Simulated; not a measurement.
Reactions of C2H4OSi, SMILES `OC#C[SiH3]`.

Program: an electronic-structure code. Geometries: PBE0-D4/def2-TZVP. ΔE: electronic, gas phase. CCSD(T)/CBS adds triple-zeta CCSD(T) − MP2 to the extrapolated MP2 energy (def2 sets, frozen cores). This one scheme is used for every species, atoms too. DFT in def2-TZVPP. No spin–orbit coupling; open shells (•) take unrestricted orbitals. Spin–orbit coupling would lower the free atoms: a little for C, O, Si. def2 core potentials past Kr. For Br, Cd, Sc, Se outer-core shells are correlated without core-valence functions, so the limit isn't a true one: a few kJ/mol of doubt a bond, and 10 to 20 or more in all where bonds break to atoms. Scalar relativity is left out up to krypton. One conformer a species, not always the lowest.

```
                                                            reaction  r2SCAN-D4 (kJ/mol)
        `OC#C[SiH3]` + `[OH][Cd][Br]` → `[SiH3][O][Cd][Br]` + `C#CO`                 -54
                  `OC#C[SiH3]` + `NC[SeH]` → `NC[Se][SiH3]` + `C#CO`                 -22
                                       `OC#C[SiH3]` → `C1=C[SiH2]O1`                -156
                               `OC#C[SiH3]` → 2 C• + 4 H• + O• + Si•                3020
   `OC#C[SiH3]` + `CC1(O)C[SiH2]1` → `CC1([SiH3])C[SiH2]1` + `OC#CO`                  74
                             `OC#C[SiH3]` + H₂S → `[SiH3]C#CS` + H₂O                 -47
  `OC#C[SiH3]` + `N[SiH2]O[SiH3]` → `N[SiH]([SiH3])O[SiH3]` + `C#CO`                  51
`OC#C[SiH3]` + `[OH][Sc]([F])[F]` → `[F][Sc]([F])[O][SiH3]` + `C#CO`                 -58
                                        `OC#C[SiH3]` → `O=C=C[SiH3]`                -148
                     `OC#C[SiH3]` + `BNCC` → `BN([SiH3])CC` + `C#CO`                  20
```

(1) Give the CCSD(T)/CBS values in the same order. (An estimate is asked.)

Largest T1 diagnostic: 0.017, for `[OH][Sc]([F])[F]`.

Results:

(1) The calculation gave: -61, -26, -153, 3010, 71, -57, 52, -67, -125, 10 kJ/mol.

Wall times of runs on species here (3 to 15 atoms): PBE0-D4/def2-TZVPP single point (20 runs), 0.2 to 7 s each on 2 to 4 threads, plus one NVIDIA H100 GPU for one of the runs; PBE0-D4/def2-TZVP vibrational analysis (18 runs), 0.8 s to 7.2 min each on 2 to 4 threads. They ran on various AMD EPYC and Arm Neoverse processors (where recorded). Some hosts and some GPUs were shared, and the program was a development build.
